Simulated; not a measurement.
Reaction (formal exchange of groups at the Al–N bond): `[NH2][Al]([NH2])[Cl]` + `C[SiH3]` → `[NH2][Al]([Cl])[CH2][SiH3]` + NH₃

Gas-phase electronic energies from the program, PBE0-D4/def2-TZVP geometries. CBS: MP2 limit from def2 TZ/QZ plus the TZ coupled-cluster correction, frozen cores. This one scheme is used for every species. Functionals use def2-TZVPP. One conformer a species, not always the lowest.

`[NH2][Al]([NH2])[Cl]`:

```xyz
8

N    -1.190    0.237   -1.020
Al   -0.089   -0.456    0.162
N     1.313    0.393    0.797
Cl   -0.467   -2.402    0.851
H    -1.993   -0.249   -1.384
H    -1.117    1.154   -1.425
H     1.600    1.325    0.547
H     1.944   -0.002    1.473
```

`C[SiH3]`:

Cartesian coordinates in Å:
```
C -0.024 0.975 0.152
Si 0.021 -0.873 -0.136
H -0.911 1.257 0.724
H -0.046 1.515 -0.797
H 0.857 1.302 0.709
H 0.049 -1.607 1.158
H 1.232 -1.254 -0.913
H -1.179 -1.316 -0.897
```

`[NH2][Al]([Cl])[CH2][SiH3]`:

Z-matrix (Å, degrees):
```
C
Si 1 1.865
Al 1 1.937 2 113.8
H 1 1.097 2 108.3 3 120.5
H 1 1.094 2 109.8 3 -122.9
H 2 1.489 1 112.7 3 -179.6
H 2 1.490 1 110.0 3 -59.2
H 2 1.489 1 110.4 3 59.5
Cl 3 2.102 1 121.2 2 -133.6
N 3 1.757 1 121.9 2 45.9
H 10 1.007 3 124.9 1 179.7
H 10 1.007 3 124.4 1 -1.5
```

NH₃:

Z-matrix (Å, degrees):
```
N
H 1 1.013
H 1 1.013 2 107.1
H 1 1.013 2 107.1 3 -114.5
```

Problem. Is it downhill or uphill in electronic energy at CCSD(T)/CBS, and by how much? (Estimate.)

Solution. Computed: Uphill: ΔE = +69.7 kJ/mol.

Problem. What do these levels give: PBE-D4, r2SCAN, HF/def2-TZVPP, SCS-MP2/def2-TZVPP, CCSD(T)/def2-TZVPP, MP2/def2-QZVPP? (An estimate is asked.)

Solution. The program gave: PBE-D4 62.2, r2SCAN 72.2, HF/def2-TZVPP 87.1, SCS-MP2/def2-TZVPP 74.2, CCSD(T)/def2-TZVPP 69.8, MP2/def2-QZVPP 70.9 kJ/mol.

Largest T1 diagnostic among the species: 0.010.

The D4 term adds −6.0 kJ/mol with B3LYP and −3.7 kJ/mol with PBE0; it sums over pairs of atoms, weighted by their polarisabilities, and B3LYP, whose exchange is more repulsive, gets the larger term. In def2-TZVPP, CCSD(T) changes the Hartree–Fock value by −17.3 kJ/mol (the triples alone add −3.2 kJ/mol) and MP2 changes it by −16.5 kJ/mol.

B3LYP here is the variant with VWN-RPA as its local correlation; programs differ in this.

Wall-clock times of runs on species here (4 to 12 atoms): PBE0-D4/def2-TZVPP single point (4 runs), 0.46 to 4.8 s each on 2 to 4 threads; PBE-D4/def2-TZVPP single point (4 runs), 0.75 to 3.6 s each on 2 to 4 threads; PBE0-D4/def2-TZVP relaxation (4 runs), 2.4 to 37 s each on 2 to 4 threads; PBE0-D4/def2-TZVP vibrational analysis (3 runs), 7.5 to 64 s each on 2 to 4 threads; CCSD(T)/def2-TZVPP single point (4 runs), 1.6 s to 4.2 min each on 2 to 4 threads; MP2/def2-QZVPP single point (2 runs), 9.5 to 36 s each on 4 threads. They ran on various AMD EPYC and Arm Neoverse processors. The hosts were shared with other jobs. The program was a development build.
